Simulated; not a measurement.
Results of a calculation; reference values are marked as such.
Kinetic energies: the exact non-interacting value of the Kohn-Sham orbitals and orbital-free approximations, in hartree. Species: Mn [Ar] 3d5 4s2; As [Ar] 3d10 4s2 4p3; Ac3+ [Rn]; Cr [Ar] 3d5 4s1. Code: a radial shooting solver on a logarithmic mesh with Libxc functionals. Model: non-relativistic Kohn-Sham, r2SCAN, spin-polarised, spherical densities, point nucleus; meta-GGA in the generalised Kohn-Sham scheme. Every spin shell is full or empty, so the densities are truly spherical. Functionals are evaluated on that one density, not self-consistently.

functional           Mn       As     Ac3+       Cr
exact           1150.06  2234.47  23720.6  1043.58
Thomas-Fermi     1074.1   2098.8    22667   973.86
von Weizsacker   606.71   1067.7   8104.8   557.82
TF + vW          1680.8   3166.5    30772   1531.7
TF + vW/9        1141.5   2217.5    23568   1035.8
LC94             1150.2   2234.5    23732   1043.6
APBEK            1151.4   2236.3    23737   1044.7
revAPBEK         1154.5   2241.4    23767   1047.7
Perdew 92        1141.7   2217.7    23570   1036.0
Pearson          1135.0   2209.0    23534   1029.6
PG1              1383.9   2633.3    26550   1259.5
DePristo-Kress   1149.3   2232.2    23678   1043.0
Ernzerhof        1146.7   2225.6    23615   1040.7

Cost: 4 timed runs behind this needed 0.35 to 0.7 s of wall time each, on one thread (processor not recorded).
